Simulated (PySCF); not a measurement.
A GIAO shielding run with PySCF (density fitting, non-relativistic, gas phase) on SMILES C[C@H](S)C[SiH2][SiH2][SiH2]F, C$_{3}$H$_{13}$FSSi$_{3}$:

```
$ OMP_NUM_THREADS=1 python probes_run.py task.json out

{"job": {"kind": "nmr", "xc": "PBE0", "basis": "pcSseg-1"}, "charge": 0, "multiplicity": 1}
C     -2.330402     1.316991    -0.753526
C     -1.325984     0.268676    -0.302961
S     -2.137795    -1.374292    -0.174349
C     -0.640182     0.629784     1.001826
Si     0.523563    -0.736736     1.662934
Si     1.904572    -1.525542    -0.033146
Si     2.809877     0.068509    -1.445489
F      1.716885     1.265004    -1.547048
H     -1.817693     2.259488    -0.936111
H     -2.823817     1.007310    -1.672257
H     -3.087773     1.477146     0.013163
H     -0.582075     0.115689    -1.089200
H     -2.959798    -1.039558     0.819268
H     -0.075223     1.550176     0.840010
H     -1.401445     0.861949     1.750608
H      1.279104    -0.082576     2.745695
H     -0.296636    -1.758431     2.326834
H      1.208403    -2.534187    -0.848965
H      3.028160    -2.269999     0.561994
H      3.012589    -0.268709    -2.851922
H      3.986749     0.786251    -0.964178
```

Hardware: 1 thread of an Intel Xeon, shared host. The job also computes population analyses, field gradients.

(1) How large is the calculation?

(2) How long does it take, and how much memory does it need?

## Answers

(1) 98 electrons, 229 basis functions and 1284 auxiliary functions.

(2) 3.6 min of wall time, with 12 SCF cycles and 5 response iterations; peak memory 1.1 GiB. Times on a shared host scatter by some tens of per cent.
